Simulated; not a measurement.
`CB(N)O` + `CBCO` → `NB(O)CO` + `CBC`  (redistribution)

Calculated with an electronic-structure code (gas phase, PBE0-D4/def2-TZVP geometries, no zero-point term in ΔE). CCSD(T)/CBS adds triple-zeta CCSD(T) − MP2 to the extrapolated MP2 energy (def2 sets, frozen cores). This one scheme is used for every species. Each species was taken in one conformer, which may not be the lowest.

```tsv
species	SCS-MP2/def2-TZVPP energy (Eh)
`CB(N)O`	-196.28671
`CBCO`	-180.11203
`NB(O)CO`	-271.38678
`CBC`	-105.00967
```

Problem. Work out ΔE.

Solution. ΔE = (-271.38678) + (-105.00967) − (-196.28671) − (-180.11203) = 0.00229 Eh = +1.4 kcal/mol. CCSD(T)/CBS gives +1.4 kcal/mol.

Problem. What do rigid-rotor, harmonic-oscillator terms from PBE0-D4/def2-TZVP frequencies (298.15 K, 1 bar) make of the CCSD(T)/CBS value? (Estimate.)

Solution. The program gave: ΔZPE = +0.1 kcal/mol, ΔH = +1.5 kcal/mol, ΔS = -7 J/(mol·K), ΔG = +2.0 kcal/mol. Modes under 50 cm⁻¹ make the entropy rough.

Largest T1 diagnostic among the species: 0.011.

At CCSD(T), def2-SVP lies −0.8 kcal/mol from the extrapolated value and def2-TZVPP +0.0 kcal/mol. Leaving LDA and LC-ωPBE aside and taking each functional with its dispersion term where it has one, the values, not all of them listed here, spread over 0.7 kcal/mol, from BHLYP-D4 to PBE-D4.

Wall-clock times of runs on species here (10 to 11 atoms): PBE-D4/def2-TZVPP single point (4 runs), 2 to 2.8 s each; PBE0-D4/def2-TZVP vibrational analysis (4 runs), 88 s to 2.7 min each. They ran on 2 to 4 threads of Arm Neoverse V2 (where recorded). Some hosts were shared, so the times are rough. The program was a development build.
